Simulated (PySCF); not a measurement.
A species of formula C2H6GeSi has this rotational fingerprint, computed with PySCF, PBE0-D3(BJ)/def2-SVP geometry optimisation, gas phase:

- Rotational constants: A = 5798, B = 2093, C = 1598 MHz
- Dipole components: |μa| = 0.16 D, |μb| = 0.16 D, |μc| = 0.00 D
- Inertial defect: -12.33 u·Å²
- κ: -0.76

Problem. Which candidate fits, each taken in the one conformer that was computed?
A. `C#[C][GeH2][SiH3]`
B. `[GeH3][C]#C[SiH3]`
C. `C#C[SiH2][GeH3]`

Solution. A. It is C#[C][GeH2][SiH3], an asymmetric top. The candidates at the same level (rigid rotor, commonest isotopes):

| SMILES | A (MHz) | B (MHz) | C (MHz) | μa (D) | μb (D) | μc (D) | Δ (u·Å²) | point group | rotor |
| --- | --- | --- | --- | --- | --- | --- | --- | --- | --- |
| C#C[SiH2][GeH3] | 7960 | 1500 | 1302 | 0.28 | 0.33 | 0.00 | -12.25 | Cs | near-prolate asymmetric top |
| [SiH3]C#[C][GeH3] | 40850 | 844.3 | 844.3 | 0.50 | 0.00 | 0.01 | -12.37 | near C3v | – |
| C#[C][GeH2][SiH3] | 5798 | 2093 | 1598 | 0.16 | 0.16 | 0.00 | -12.33 | near Cs | asymmetric top |

`[SiH3]C#[C][GeH3]` has A 605 % too high; `C#C[SiH2][GeH3]` has A 37 % too high. No structure here is proved a minimum.

Run times: 3 timed runs behind this (PBE0-D3(BJ)/def2-SVP geometry optimisation; inputs of 10 atoms) took 17 s of wall time each, on one thread (processor not recorded).
